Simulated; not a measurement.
Values are calculated unless marked as measured or tabulated.
Rf2+, 102 electrons, occupied as [Rn] 5f14 7s1.5 6d0.5 (fractional occupations, a model configuration). Level of theory: Dirac Kohn-Sham, PBE, spin-unpolarised, spherical densities, finite nucleus; open shells fill j = l - 1/2 first; Fermi nuclear charge, rms radius 5.95 fm (estimated from 0.836 A^(1/3) + 0.57 fm) (a radial shooting solver on a logarithmic mesh with Libxc functionals).

Radial electron density D(r) = 4 pi r^2 rho(r):

| r (bohr) | D(r) (e/bohr) |
|---|---|
| 0.0005655 | 23.50 |
| 0.0006636 | 28.61 |
| 0.0007788 | 34.65 |
| 0.0009066 | 41.35 |
| 0.001064 | 49.52 |
| 0.001249 | 58.92 |
| 0.001465 | 69.59 |
| 0.001719 | 81.50 |
| 0.002018 | 94.52 |
| 0.002368 | 108.4 |
| 0.002757 | 122.0 |
| 0.003235 | 136.3 |
| 0.003796 | 149.6 |
| 0.004455 | 161.1 |
| 0.005228 | 169.8 |
| 0.006135 | 174.7 |
| 0.007199 | 175.4 |
| 0.008381 | 172.1 |
| 0.009835 | 165.6 |
| 0.01154 | 157.8 |
| 0.01354 | 151.7 |
| 0.01589 | 150.7 |
| 0.01865 | 156.9 |
| 0.02189 | 170.3 |
| 0.02548 | 186.7 |
| 0.0299 | 201.6 |
| 0.03509 | 207.3 |
| 0.04118 | 200.5 |
| 0.04833 | 185.1 |
| 0.05671 | 171.8 |
| 0.06655 | 172.1 |
| 0.07748 | 186.4 |
| 0.09092 | 203.8 |
| 0.1067 | 204.9 |
| 0.1252 | 182.2 |
| 0.1469 | 151.5 |
| 0.1724 | 137.9 |
| 0.2023 | 147.5 |
| 0.2356 | 157.8 |
| 0.2764 | 145.2 |
| 0.3244 | 109.6 |
| 0.3807 | 75.17 |
| 0.4467 | 60.03 |
| 0.5243 | 58.98 |
| 0.6152 | 57.17 |
| 0.7162 | 49.27 |
| 0.8405 | 38.03 |
| 0.9863 | 28.05 |
| 1.157 | 20.15 |
| 1.358 | 13.67 |
| 1.594 | 8.477 |
| 1.871 | 4.842 |
| 2.178 | 2.774 |
| 2.555 | 1.601 |
| 2.999 | 0.9477 |
| 3.519 | 0.5189 |
| 4.13 | 0.2366 |
| 4.846 | 0.08339 |
| 5.687 | 0.02122 |
| 6.621 | 0.004033 |
| 7.77 | 0.0004556 |

D(r) has 5 maxima, at r = 0.00681, 0.0348, 0.0993, 0.239, 0.541 bohr, and minima at 0.0150, 0.0614, 0.172, 0.488 bohr, inside which lie 2.15, 10.72, 30.28, 63.92 electrons.

Time and hardware: the calculation behind this took 0.17 s of wall time on one thread (processor not recorded).
